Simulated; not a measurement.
Th3+, configuration [Rn] 5f1 (the NIST ground configuration). All-electron calculation, scalar-relativistic Kohn-Sham, LDA (Slater exchange, Perdew-Wang correlation), spin-polarised, spherical densities, finite nucleus; open shells are filled with parallel spins first (spin-orbit coupling, left out, can overturn this in heavy ions); Fermi nuclear charge, rms radius 5.7848 fm. Program: a radial shooting solver on a logarithmic mesh with Libxc functionals.

Unscreened Slater integrals over Kohn-Sham orbitals (cm^-1). They are taken over the spin-up orbitals.

F0(5f,5f): 127390
F2(5f,5f): 62511
F4(5f,5f): 40277
F6(5f,5f): 29345
F0(5f,6p): 113290
F2(5f,6p): 54183
G2(5f,6p): 41279
G4(5f,6p): 29689
F0(5f,6s): 126990
G3(5f,6s): 44203
F0(5f,5d): 154920
F2(5f,5d): 68871
F4(5f,5d): 42971
G1(5f,5d): 77997
G3(5f,5d): 47770
G5(5f,5d): 33913
F0(6p,6p): 105740
F2(6p,6p): 58070
F0(6p,6s): 114800
G1(6p,6s): 72242
F0(6p,5d): 128520
F2(6p,5d): 43464
G1(6p,5d): 13462
G3(6p,5d): 12711
F0(6s,6s): 128030
F0(6s,5d): 150420
G2(6s,5d): 27030
F0(5d,5d): 211560
F2(5d,5d): 112130
F4(5d,5d): 76206

Derived for the open shells (J is the average intra-shell exchange parameter used in DFT+U). 5f: F4/F2 = 0.644, F6/F2 = 0.469, J = (286 F2 + 195 F4 + 250 F6)/6435 = 5139 cm^-1.

Run time: the run behind this took 0.32 s of wall time on one thread (processor not recorded).
